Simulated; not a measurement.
A set of 12 reactions (ligand exchange), with CCSD(T)/CBS values in kJ/mol:

| reaction | ΔE |
| --- | --- |
| `N[SiH](F)[SiH2]F` + `CNC` → `CN(C)[SiH](N)F` + `F[SiH3]` | -95.3 |
| `[SiH3][CH2][AlH][SiH2]Cl` + `BN` → `BN[SiH2]Cl` + `[AlH2][CH2][SiH3]` | -49.3 |
| `C[SiH2][S][GaH2]` + `[NH2][AlH2]` → `C[SiH2][NH][AlH2]` + `[SH][GaH2]` | 10.1 |
| `[SiH3][O][Al]([SH])[Cl]` + `[OH][Mg][O][SiH3]` → `[SiH3][O][Mg][O][SiH3]` + `[OH][Al]([SH])[Cl]` | -17.3 |
| `C[Se]B[SiH3]` + `OCO` → `OCOB[SiH3]` + `C[SeH]` | -19.3 |
| `[SiH3][SiH2]I` + `C[AsH]C` → `C[As](C)[SiH3]` + `[SiH3]I` | -21.2 |
| `[BH2][GeH]([CH3])[CH3]` + `[NH2][GaH2]` → `B[NH][GaH2]` + `[CH3][GeH2][CH3]` | -148.2 |
| `[Cl][InH][GeH3]` + HI → `[GeH3][I]` + `[Cl][InH2]` | -22.7 |
| `C[SiH](O)[SnH3]` + `[OH][GeH2][OH]` → `C[SiH](O)[O][GeH2][OH]` + `[SnH4]` | -120.4 |
| `C[SiH2][Al]([AlH2])[AlH2]` + `N=C[SiH3]` → `[AlH2]/[N]=C\[SiH3]` + `C[SiH2][AlH][AlH2]` | -62.8 |
| `C[SiH2][B](C)[AlH2]` + HCl → `[AlH2][Cl]` + `CB[SiH2]C` | -194.3 |
| `[Cl][Hf]([Cl])([Cl])[Br]` + HCl → `[Cl][Hf]([Cl])([Cl])[Cl]` + HBr | 2.2 |

Gas-phase electronic energies from the program, PBE0-D4/def2-TZVP geometries. CBS: MP2 limit from def2 TZ/QZ plus the TZ coupled-cluster correction, frozen cores. This one scheme is used for every species. Functionals use def2-TZVPP. B3LYP here is the variant with VWN-RPA as its local correlation; programs differ in this. def2 core potentials past Kr. For As, Br, Ga, Ge, Hf, I, In, Mg, Se, Sn outer-core shells are correlated without core-valence functions, which leaves a few kJ/mol of doubt a bond. Scalar relativity is left out up to krypton. Each species was taken in one conformer, which may not be the lowest. Close contacts that the SMILES don't draw, and that count in the energies: Cl···Al 2.50 Å in `[SiH3][CH2][AlH][SiH2]Cl`.

Question: Give the mean, mean absolute and largest difference (level minus CCSD(T)/CBS, kJ/mol) for: PBE-D4, PBE0-D4, B3LYP-D4, ωB97X-V, ωB97M-V, B2PLYP, PBE, r2SCAN, PBE0, HF/def2-TZVPP, MP2/def2-TZVPP, MP2/def2-QZVPP, HF/CBS(def2), MP2/CBS(def2). (An estimate is asked.)

Answer: the program gave:
| level | mean | mean absolute | largest |
| --- | --- | --- | --- |
| PBE-D4 | 9.4 | 10.1 | 29.0 |
| PBE0-D4 | 5.6 | 6.9 | 18.8 |
| B3LYP-D4 | -1.9 | 4.8 | -11.8 |
| ωB97X-V | -2.2 | 4.7 | -11.5 |
| ωB97M-V | -4.2 | 5.6 | -11.5 |
| B2PLYP | -4.0 | 5.1 | -10.9 |
| PBE | 9.1 | 10.1 | 27.1 |
| r2SCAN | 0.4 | 3.5 | 9.7 |
| PBE0 | 5.3 | 6.8 | 18.4 |
| HF/def2-TZVPP | -13.6 | 15.1 | -39.2 |
| MP2/def2-TZVPP | -4.5 | 5.8 | -11.3 |
| MP2/def2-QZVPP | -4.0 | 5.6 | -11.2 |
| HF/CBS(def2) | -14.4 | 15.8 | -41.4 |
| MP2/CBS(def2) | -3.1 | 5.6 | -11.6 |

The largest T1 diagnostic in the set is 0.015, for `[AlH2]/[N]=C\[SiH3]` (customary mark 0.02).

CCSD(T)/CBS is a level of theory with its own doubt, and the functionals carry their triple-zeta basis error, so these figures describe this set and don't rank the functionals.

Wall times of runs on species here (2 to 15 atoms): PBE-D4/def2-TZVPP single point (47 runs), 0.25 to 4.6 s each on 2 to 4 threads, plus one NVIDIA H100 GPU for 2 of the runs; B3LYP-D4/def2-TZVPP single point (47 runs), 0.25 to 11 s each on 2 to 4 threads, plus one NVIDIA H100 GPU for 2 of the runs; B97M-V/def2-TZVPP single point (37 runs), 0.7 to 17 s each on 2 to 4 threads; CCSD(T)/def2-QZVPP single point (13 runs), 0.95 to 77 s each on 2 to 4 threads, plus one NVIDIA H100 GPU for 4 of the runs; PBE0-D4/def2-TZVP relaxation (47 runs), 0.65 s to 2.6 min each on 2 to 4 threads, plus one NVIDIA H100 GPU for 3 of the runs; PBE0-D4/def2-TZVP vibrational analysis (37 runs), 1.5 s to 6.2 min each on 2 to 4 threads, plus one NVIDIA H100 GPU for one of the runs. They ran on various AMD EPYC, Arm Neoverse and Intel Xeon processors (where recorded). Some hosts and some GPUs were shared, and the program was a development build.
